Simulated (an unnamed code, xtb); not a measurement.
PBE against CCSD(T) for [NH3]+, multiplicity 2. Each level is taken at its own relaxed geometries (xtb for GFN2-xTB; the unnamed code for the rest; where no basis is named, def2-TZVP; correlated levels with the program's default frozen cores; DFT functionals carry a dispersion term only where D3 is named; B3LYP without a tag has the VWN-RPA local term).

The structure compared is the lowest at CCSD(T) among those that both levels reach and that pass the checks made (modes over 15 cm⁻¹, clear bonding, no singlet with degenerate open orbitals and, where defined, T1 under 0.022 for singlets or 0.03 for open shells and <S²> within 0.1 of the pure value). Its geometry at PBE:

```xyz
4

N      0.0000     0.0000     0.0000
H     -0.5164     0.0000     0.8944
H     -0.5164     0.0000    -0.8944
H      1.0328     0.0000     0.0000
```
Charge +1, spin multiplicity 2.

| quantity | GFN2-xTB | B3LYP/6-31G* | HF/6-31G* | HF | PBE | CAM-B3LYP | MP2 | CCSD(T) |
|---|---|---|---|---|---|---|---|---|
| mean N–H bond (Å) | 1.028 | 1.029 | 1.012 | 1.011 | 1.033 | 1.025 | 1.022 | ? |
| highest mode (cm⁻¹) | 3235 | 3543 | 3772 | 3712 | 3440 | 3516 | 3574 | ? |
| harmonic zero-point energy (kcal/mol) | 18.30 | 20.63 | 21.96 | 21.64 | 19.97 | 20.48 | 20.73 | ? |

**Question.** Estimate the withheld CCSD(T) values from the levels shown.

**Answer.** 
- mean N–H bond (Å), CCSD(T): 1.026
- highest mode (cm⁻¹), CCSD(T): 3521
- harmonic zero-point energy (kcal/mol), CCSD(T): 20.50

PBE − CCSD(T): mean N–H bond (Å) +0.007; highest mode (cm⁻¹) -81; harmonic zero-point energy (kcal/mol) -0.53.

The ab initio and DFT runs are unrestricted. Only some starts were tried; other isomers or loose complexes may lie lower. Modes are matched by rank, not by symmetry. 

CCSD(T) is a level with limits of its own, so these are differences from it and not errors. Differences are taken before rounding.
Like structures have the same bonds, angles within 12° and torsions within 30°; open shells and d-metal species must also agree within 0.045 Å and 12 % in the top mode, and such a diatomic may not be both longer by over 0.015 Å and stiffer by over 3 % at one level, to screen out the grossest mismatches of electronic state.
GFN2-xTB: This xTB method has no spin polarisation; the multiplicity only sets the occupations.
Bonds are judged by distance (1.2 times the sum of covalent radii, 1.32 for bridging hydrogen, 1.5 where pieces are held stiffly; atoms across a flat four-ring of two O, N, S or halogen bridges, and doubly bridged s-block atoms, are not joined).
